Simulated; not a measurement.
C3H9ClFNSn, SMILES `CC[N](C)[SnH]([F])[Cl]`. Total charge 0; spin multiplicity 1. Sn takes the def2 core potential.

```json
{"atom": "C1", "x (Å)": "-0.073", "y (Å)": "1.941", "z (Å)": "0.477"}
{"atom": "C2", "x (Å)": "-0.290", "y (Å)": "0.546", "z (Å)": "1.020"}
{"atom": "N3", "x (Å)": "0.353", "y (Å)": "-0.475", "z (Å)": "0.216"}
{"atom": "C4", "x (Å)": "0.140", "y (Å)": "-1.814", "z (Å)": "0.731"}
{"atom": "Sn5", "x (Å)": "0.358", "y (Å)": "-0.266", "z (Å)": "-1.772"}
{"atom": "F6", "x (Å)": "1.002", "y (Å)": "-1.972", "z (Å)": "-2.356"}
{"atom": "Cl7", "x (Å)": "-1.796", "y (Å)": "-0.113", "z (Å)": "-2.651"}
{"atom": "H8", "x (Å)": "-0.571", "y (Å)": "2.082", "z (Å)": "-0.491"}
{"atom": "H9", "x (Å)": "0.991", "y (Å)": "2.159", "z (Å)": "0.360"}
{"atom": "H10", "x (Å)": "-0.500", "y (Å)": "2.685", "z (Å)": "1.151"}
{"atom": "H11", "x (Å)": "0.129", "y (Å)": "0.482", "z (Å)": "2.034"}
{"atom": "H12", "x (Å)": "-1.371", "y (Å)": "0.354", "z (Å)": "1.121"}
{"atom": "H13", "x (Å)": "0.617", "y (Å)": "-2.554", "z (Å)": "0.087"}
{"atom": "H14", "x (Å)": "-0.924", "y (Å)": "-2.072", "z (Å)": "0.826"}
{"atom": "H15", "x (Å)": "0.592", "y (Å)": "-1.894", "z (Å)": "1.727"}
{"atom": "H16", "x (Å)": "1.342", "y (Å)": "0.911", "z (Å)": "-2.482"}
```

(1) List the harmonic frequencies (cm⁻¹, unscaled) at PBE0-D4/def2-TZVP. (An estimate is asked.)

(2) Is this a minimum?

(3) Give the ideal-gas thermochemistry at 298.15 K and 1 bar (rigid rotor, harmonic oscillator; point group C1, symmetry number 1).

(4) And at 400, 500, 600, 800 and 1000 K?

(5) Rotational constants (cm⁻¹)?

## Answers

(1) The program gave: 38, 69, 102, 138, 150, 175, 209, 246, 285, 311, 365, 432, 535, 554, 569, 627, 812, 904, 1066, 1092, 1125, 1165, 1192, 1257, 1295, 1382, 1413, 1456, 1482, 1485, 1493, 1504, 1515, 2002, 2967, 2986, 3013, 3027, 3048, 3102, 3134, 3138.

(2) Yes, all 42 modes are real.

(3) Zero-point energy 316.2 kJ/mol; H(298) − E = 346.6 kJ/mol; entropy 436.5 J/(mol·K), of which translation 176.8, rotation 124.5, vibration 135.1; G(298) − E = 216.5 kJ/mol. Modes under 100 cm⁻¹ are hindered rotations or soft bends, so the harmonic entropy is rough.

(4) 
| T (K) | H − E (kJ/mol) | S (J/mol/K) | G − E (kJ/mol) |
| --- | --- | --- | --- |
| 400 | 364.0 | 486.4 | 169.5 |
| 500 | 383.8 | 530.4 | 118.6 |
| 600 | 405.9 | 570.7 | 63.5 |
| 800 | 456.0 | 642.5 | -58.0 |
| 1000 | 511.9 | 704.7 | -192.9 |

(5) 0.05245, 0.03654, 0.02883.

Wall-clock times of runs on this molecule (16 atoms): PBE0-D4/def2-TZVP relaxation, 36 s; PBE0-D4/def2-TZVP vibrational analysis, 2.6 min. They ran on one NVIDIA H100 GPU, with 3 threads (processor not recorded). Some GPUs were shared, so the times are rough. The program was a development build.
